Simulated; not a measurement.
Reactions of `C=C[SiH](F)S[SiH2]Cl`.

Isolated molecules relaxed with PBE0-D4/def2-TZVP; ΔE leaves out vibrations. CBS: MP2 limit from def2 TZ/QZ plus the TZ coupled-cluster correction, frozen cores. This one scheme is used for every species. DFT in def2-TZVPP. For Ge outer-core shells are correlated without core-valence functions, which leaves a few kJ/mol of doubt a bond. Scalar relativity is left out up to krypton. Each species was taken in one conformer, which may not be the lowest.

```csv
reaction,CCSD(T)/CBS(def2) (kcal/mol)
`C=C[SiH](F)S[SiH2]Cl` + `CO[SiH](C)C` → `C=C[SiH](F)OC` + `C[SiH](C)S[SiH2]Cl`,-3.7
`C=C[SiH](F)S[SiH2]Cl` + `OC1CC1` → `O[SiH](F)S[SiH2]Cl` + `C=CC1CC1`,?
`C=C[SiH](F)S[SiH2]Cl` + `O[SiH](O)N[SiH2]F` → `C=C[SiH](F)N[SiH2]F` + `O[SiH](O)S[SiH2]Cl`,0.6
`C=C[SiH](F)S[SiH2]Cl` + `FCF` → `F[SiH](F)S[SiH2]Cl` + `C=CCF`,?
`C=C[SiH](F)S[SiH2]Cl` + `[F][GeH2][Cl]` → `C=C[SiH](F)F` + `Cl[SiH2][S][GeH2][Cl]`,-18.5
`C=C[SiH](F)S[SiH2]Cl` + `CO[SiH2]O[SiH3]` → `CO[SiH](F)S[SiH2]Cl` + `C=C[SiH2]O[SiH3]`,1.2
`C=C[SiH](F)S[SiH2]Cl` + `CCO` → `C=COCC` + `F[SiH2]S[SiH2]Cl`,13.1
`C=C[SiH](F)S[SiH2]Cl` + `N[SiH2]F` → `C=C[SiH](F)N[SiH2]F` + `S[SiH2]Cl`,-0.4
`C=C[SiH](F)S[SiH2]Cl` + `[BH2][GeH2][Cl]` → `B[SiH](F)C=C` + `Cl[SiH2][S][GeH2][Cl]`,9.5
`C=C[SiH](F)S[SiH2]Cl` + `BO[SiH](C)C` → `BO[SiH](F)C=C` + `C[SiH](C)S[SiH2]Cl`,?
```

Question: Fill in the missing values. (Best estimate.)

Answer: Computed: `C=C[SiH](F)S[SiH2]Cl` + `OC1CC1` → `O[SiH](F)S[SiH2]Cl` + `C=CC1CC1`: -39.7 kcal/mol; `C=C[SiH](F)S[SiH2]Cl` + `FCF` → `F[SiH](F)S[SiH2]Cl` + `C=CCF`: -39.3 kcal/mol; `C=C[SiH](F)S[SiH2]Cl` + `BO[SiH](C)C` → `BO[SiH](F)C=C` + `C[SiH](C)S[SiH2]Cl`: -2.8 kcal/mol.

Largest T1 diagnostic: 0.013, for `BO[SiH](F)C=C`.

Wall times of runs on species here (5 to 15 atoms): PBE0-D4/def2-TZVPP single point (28 runs), 0.45 to 15 s each on 2 to 4 threads, plus one NVIDIA H100 GPU for 8 of the runs; PBE0-D4/def2-TZVP vibrational analysis (16 runs), 7 s to 3.8 min each on 2 to 4 threads, plus one NVIDIA H100 GPU for one of the runs. They ran on various AMD EPYC, Arm Neoverse and Intel Xeon processors (where recorded). Some hosts and some GPUs were shared with other jobs. The program was a development build.
